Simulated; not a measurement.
A set of 12 reactions (substitution), with CCSD(T)/CBS values in kJ/mol:

```
                                                             reaction     ΔE
                              `S=CB(S)Cl` + `CCS` → `CCSC=S` + `SBCl`    1.9
                                     `CNCS` + H₂Se → `CNC[SeH]` + H₂S   -6.5
       `CNCS` + `[OH][GeH]([OH])[Cl]` → `C[O][GeH]([OH])[Cl]` + `NCS`   29.0
                        `CB(C)OC=O` + `OC(F)F` → `COC(F)F` + `CBOC=O`  101.7
                                    `CCCBO` + `OCF` → `CCOCF` + `CBO`   20.6
     `COB(O)OC` + `C[NH][SnH2][OH]` → `C[N](C)[SnH2][OH]` + `COB(O)O`  -28.0
`C[O][SbH][SiH3]` + `[NH2][GaH2]` → `C[NH][GaH2]` + `[OH][SbH][SiH3]`  -15.2
                       `CC(C)Cc1ccccc1` + HI → `Ic1ccccc1` + `CC(C)C`   12.5
                        `O[C](F)(F)[GeH3]` + NH₃ → `NC(O)(F)F` + GeH₄  -22.3
                 `C=[C](S)[AlH][OH]` + H–F → `C=C(F)S` + `[OH][AlH2]`  105.5
   `CCC(=O)CC(C)=O` + `FB(Cl)[SeH]` → `C[Se]B(F)Cl` + `CC(=O)CC(C)=O`    0.5
                       `OCC[SiH2]S` + `O=CO` → `O=COC[SiH2]S` + CH₃OH   74.6
```

Calculated with an electronic-structure code (gas phase, PBE0-D4/def2-TZVP geometries, no zero-point term in ΔE). CCSD(T)/CBS is the MP2 limit (def2-TZVPP, def2-QZVPP) plus CCSD(T) − MP2 in def2-TZVPP, frozen cores. This one scheme is used for every species. Functionals use def2-TZVPP. B3LYP here is the variant with VWN-RPA as its local correlation; programs differ in this. def2 core potentials past Kr. For Ga, Ge, I, Sb, Se, Sn outer-core shells are correlated without core-valence functions, which leaves a few kJ/mol of doubt a bond. Scalar relativity is left out up to krypton. One conformer a species, not always the lowest.

Give the mean, mean absolute and largest difference (level minus CCSD(T)/CBS, kJ/mol) for: r2SCAN-D4, PBE0-D4, ωB97X-V, ωB97M-V, B2PLYP, PBE, B3LYP, HF/def2-TZVPP, MP2/def2-TZVPP, CCSD/def2-TZVPP, MP2/def2-QZVPP, HF/CBS(def2), MP2/CBS(def2), CCSD/CBS(def2). (An estimate is asked.)

The program gave:
```json
{"level": "r2SCAN-D4", "mean": "-3.6", "mean absolute": "5.2", "largest": "-18.8"}
{"level": "PBE0-D4", "mean": "-1.7", "mean absolute": "3.9", "largest": "-13.1"}
{"level": "ωB97X-V", "mean": "-2.8", "mean absolute": "6.0", "largest": "-23.5"}
{"level": "ωB97M-V", "mean": "-1.2", "mean absolute": "4.2", "largest": "-18.1"}
{"level": "B2PLYP", "mean": "-3.8", "mean absolute": "5.1", "largest": "-15.9"}
{"level": "PBE", "mean": "-4.8", "mean absolute": "5.9", "largest": "-23.8"}
{"level": "B3LYP", "mean": "-5.6", "mean absolute": "7.9", "largest": "-27.1"}
{"level": "HF/def2-TZVPP", "mean": "-5.5", "mean absolute": "11.4", "largest": "-29.8"}
{"level": "MP2/def2-TZVPP", "mean": "-0.2", "mean absolute": "3.3", "largest": "6.2"}
{"level": "CCSD/def2-TZVPP", "mean": "-0.9", "mean absolute": "3.7", "largest": "-9.0"}
{"level": "MP2/def2-QZVPP", "mean": "0.4", "mean absolute": "3.8", "largest": "8.5"}
{"level": "HF/CBS(def2)", "mean": "-5.6", "mean absolute": "11.5", "largest": "-29.4"}
{"level": "MP2/CBS(def2)", "mean": "0.8", "mean absolute": "4.6", "largest": "11.0"}
{"level": "CCSD/CBS(def2)", "mean": "0.2", "mean absolute": "1.4", "largest": "3.5"}
```

The largest T1 diagnostic in the set is 0.016, for `O=CO` (customary mark 0.02).

CCSD(T)/CBS is a level of theory with its own doubt, and the functionals carry their triple-zeta basis error, so these figures describe this set and don't rank the functionals.

Wall-clock times of runs on species here (2 to 24 atoms): PBE0-D4/def2-TZVPP single point (47 runs), 0.15 to 12 s each on 2 to 8 threads, plus one NVIDIA H100 GPU for 5 of the runs; wB97X-V/def2-TZVPP single point (47 runs), 0.4 to 16 s each on 2 to 8 threads, plus one NVIDIA H100 GPU for 5 of the runs; wB97M-V/def2-TZVPP single point (47 runs), 0.55 to 17 s each on 2 to 8 threads, plus one NVIDIA H100 GPU for 5 of the runs; CCSD(T)/def2-QZVPP single point (13 runs), 0.75 s to 8 min each on 2 to 4 threads, plus one NVIDIA H100 GPU for 2 of the runs; PBE0-D4/def2-TZVP relaxation (47 runs), 0.6 to 75 s each on 2 to 8 threads, plus one NVIDIA H100 GPU for 6 of the runs; PBE0-D4/def2-TZVP vibrational analysis (37 runs), 1.2 s to 4 min each on 2 to 8 threads, plus one NVIDIA H100 GPU for 2 of the runs. They ran on various AMD EPYC, Arm Neoverse and Intel Xeon processors (where recorded). Some hosts and some GPUs were shared with other jobs. The program was a development build.
